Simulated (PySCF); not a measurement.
Unrelated species, one level of theory. Method used: TDDFT CAM-B3LYP/def2-SVPD, vertical, gas phase, core orbitals frozen in the response (PySCF). Geometries: PBE0-D3(BJ)/def2-SVP; one conformer of each isolated species. Triplets are in the Tamm–Dancoff approximation. Atoms past krypton carry core potentials; spin–orbit coupling is left out.

Problem. Rank by computed HOMO energy, lowest first.
A. `BP[SiH2]O`
B. `N#CCC1CC1`
C. `CC(C)=[O]->[Ga]([Cl])([Cl])[Cl]`
D. `Cc1ccc[nH]1`
E. `[PH2][Ge@H]([Br])[CH3]`
F. `C=[CH][Al]([CH]=C)[CH]=C`
G. `[BiH2][I]`
H. `C=C(C)C=[Se]`

Solution. B (-10.19 eV), C (-9.93 eV), F (-9.10 eV), E (-8.87 eV), A (-8.67 eV), G (-8.34 eV), H (-7.49 eV), D (-7.08 eV).

```tsv
SMILES	HOMO (eV)	first f ≥ 0.01 (nm)	f (S1)	LUMO (eV)	gap (eV)	α (au)	S1 mainly
N#CCC1CC1	-10.19	139	0.000	1.12	11.31	60.5	H-3→L+4 (23%)
CC(C)=[O]->[Ga]([Cl])([Cl])[Cl]	-9.93	196	0.000	-1.37	8.56	107.2	H-6→L (39%)
C=[CH][Al]([CH]=C)[CH]=C	-9.10	209	0.000	-0.53	8.58	99.1	H-3/H-2→L (≥90%)
[CH3][Ge@H]([PH2])[Br]	-8.87	207	0.041	0.29	9.17	94.1	H→L (79%)
BP[SiH2]O	-8.67	250	0.114	-0.69	7.98	75.9	H→L (88%)
[H][Bi]([H])[I]	-8.34	337	0.012	-1.47	6.87	87.3	H→L (98%)
C=C(C)C=[Se]	-7.49	281	0.000	-1.84	5.65	85.7	H→L (98%)
Cc1ccc[nH]1	-7.08	198	0.003	1.30	8.38	65.3	H→L (93%)
```

H and L stand for HOMO and LUMO. A slash joins orbitals within 0.01 eV of each other, whose weights are summed (≥ marks a lower bound).

Time and hardware: 8 timed runs behind this (TDDFT CAM-B3LYP/def2-SVPD; inputs of 4 to 16 atoms) took 15 s to 4.2 min of wall time each (median 74 s), on one thread of various AMD EPYC, Arm Neoverse and Intel Xeon processors (where recorded). Some hosts were shared with other jobs, which can slow a run.
